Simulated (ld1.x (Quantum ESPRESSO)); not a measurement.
**Which change was made? (Am, TM)**

ld1.x (Quantum ESPRESSO) 7.5 input, shortened:

```
&input
   title='Am', zed=95., rel=2, dft='PZ', iswitch=3,
   config='[Rn] 5f7 6d0 7s1 7p0', rel_dist='average'
 /
 &inputp
   pseudotype=2, tm=.true., lloc=1,
   nlcc=.false.
 /
3
6S  1  0   2.00   0.00  2.05  2.05  0.0
6D  3  2   0.00   0.00  3.30  3.30  0.0
6P  2  1   6.00   0.00  1.55  1.55  0.0
 &test
   configts(1)='6s2 6p6 6d0 7s1 7p0'
 /
```

Open shells are filled in proportion to 2j + 1 (rel_dist='average').

Occupied shells without a wave of their own: 7s. They enter only through the test configuration that unscreens the potential.

Cutoffs, loose and tight: the cutoffs (Ry, on a coarse ladder) from which the occupation-weighted sum of valence levels, in a spherical-Bessel basis at the reference potential, stays within 10 and 1 mRy of its value at 400 Ry. They do not see the model core or the augmentation charge, which bear on the density cutoff. Test errors are all-electron minus pseudo excitation energies from the reference, over the configurations 6s2 6p6 6d0 7s2 7p0; 6s2 6p6 6d0 7s0 7p0; 6s2 6p6 6d0 7s1.5 7p0; 6s2 6p5 6d0 7s2 7p0; 6s2 6p6 6d1 7s0 7p0; 6s2 6p6 6d1 7s1 7p0; 6s2 6p6 6d0.5 7s1.5 7p0; variants that change the core or the reference have their own tests.

The base gives: outcome: generated, misses its reference levels by 7.79 eV; bound ghosts: not determined; largest test error (meV): +903.

After one change the result is: outcome: failed: compute_phi: phi has nodes before r_c. Which change was it?
A. functional PBE
B. local potential the d channel
C. type ultrasoft; waves now 6s (bound): rcut 1.80, rcutus 2.05 bohr; 7s (bound): rcut 1.80, rcutus 2.05 bohr; 6p (bound): rc 1.55 bohr; 7p (bound): rc 1.55 bohr; 6d (bound): rcut 2.85, rcutus 3.30 bohr; 6d channel at 1.85 Ry: rcut 2.85, rcutus 3.30 bohr; local potential all-electron potential smoothed inside 2.10 bohr (lloc = -1); augmentation PSQ, inside the norm-conserving radii
D. type RRKJ; local potential all-electron potential smoothed inside 3.10 bohr (lloc = -1); rho0 0.001
E. functional PBEsol

D. The others give: type ultrasoft; waves now 6s (bound): rcut 1.80, rcutus 2.05 bohr; 7s (bound): rcut 1.80, rcutus 2.05 bohr; 6p (bound): rc 1.55 bohr; 7p (bound): rc 1.55 bohr; 6d (bound): rcut 2.85, rcutus 3.30 bohr; 6d channel at 1.85 Ry: rcut 2.85, rcutus 3.30 bohr; local potential all-electron potential smoothed inside 2.10 bohr (lloc = -1); augmentation PSQ, inside the norm-conserving radii → outcome: failed: chargeps: negative rho | local potential the d channel → outcome: generated, misses its reference levels by 1.23 eV; cutoff, loose: 55 Ry; cutoff, tight: 90 Ry; bound ghosts: none; largest test error (meV): -1668 | functional PBEsol → outcome: generated, misses its reference levels by 7.75 eV; bound ghosts: not determined; largest test error (meV): +902 | functional PBE → outcome: generated, misses its reference levels by 7.72 eV; bound ghosts: not determined; largest test error (meV): +874.

Timing: 6 timed runs behind this (2 unconverged or failed) lasted 0.23 to 5 s of wall time each (median 2.7 s), on one thread (processor not recorded).
